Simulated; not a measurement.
`CN[SiH2][AlH2]` + `BS` → `B[S][AlH2]` + `CN[SiH3]`  (cleavage of the Al–Si bond)

Isolated molecules relaxed with PBE0-D4/def2-TZVP; ΔE leaves out vibrations. CCSD(T)/CBS is the MP2 limit (def2-TZVPP, def2-QZVPP) plus CCSD(T) − MP2 in def2-TZVPP, frozen cores. This one scheme is used for every species. Functionals use def2-TZVPP. One conformer a species, not always the lowest.

**Question.** Is it downhill or uphill in electronic energy at CCSD(T)/CBS, and by how much? (Best estimate.)

**Answer.** The program gave: Downhill: ΔE = -117.0 kJ/mol.

**Question.** What do these levels give: PBE-D4, PBE0-D4, ωB97X-V, PBE, SCS-MP2/def2-TZVPP, SCS-MP2/def2-QZVPP? (Best estimate.)

**Answer.** The program gave: PBE-D4 -98.0, PBE0-D4 -104.9, ωB97X-V -112.6, PBE -98.2, SCS-MP2/def2-TZVPP -124.3, SCS-MP2/def2-QZVPP -126.3 kJ/mol.

Largest T1 diagnostic among the species: 0.015.

From PBE to PBE0 (25 % exact exchange), in def2-TZVPP and without D4, ΔE moves by −7.2 kJ/mol.

Wall times of runs on species here: PBE0-D4/def2-TZVP vibrational analysis (3 runs), 8 s to 2.8 min each. They ran on 2 threads of AMD EPYC 7R13 or Arm Neoverse V1 (where recorded). Some shared hosts; development build.
